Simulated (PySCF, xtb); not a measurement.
Si(All)(F)(H)2 (C3H7FSi), SMILES C=CC[SiH2]F.

GFN2-xTB run with xtb at its own geometry gives an orbital gap of 4.91 eV and a dipole moment of 1.43 D.

Geometry: B3LYP-D3(BJ)/def2-SVP. One conformer was computed; it need not be the lowest.

Task: What does PBE/def2-TZVP run with PySCF give? (The exact figures need the calculation; the answer reports its results.)

Result: gap 5.04 eV (levels -6.29 and -1.25 eV), dipole 1.42 D.
